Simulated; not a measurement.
Input for the program:
Input:
```yaml
crystal:
  periodic: [false, false, false]
  atoms:
    - {symbol: B, position_ang: [-0.00000000, -0.00000000, -1.05967647]}
    - {symbol: F, position_ang: [0.00000000, 0.00000000, 0.58870915]}
basis:
  gaussian:
    orbitals: pcseg-1.json
hamiltonian:
  xc: hf
total_charge: -1
magnetization: {spin_polarized: true, initial_magnetization: 1}
```
The basis file holds pcseg-1 in the JSON format of the Basis Set Exchange.

Predict the number of basis functions from HF/pcseg-1.

28

Predict the total energy from HF/pcseg-1.

-123.9827 Eh

What is the computed <S^2> (HF/pcseg-1)?

0.760

A gas-phase anion may not be bound at this level; its values then depend on the basis.
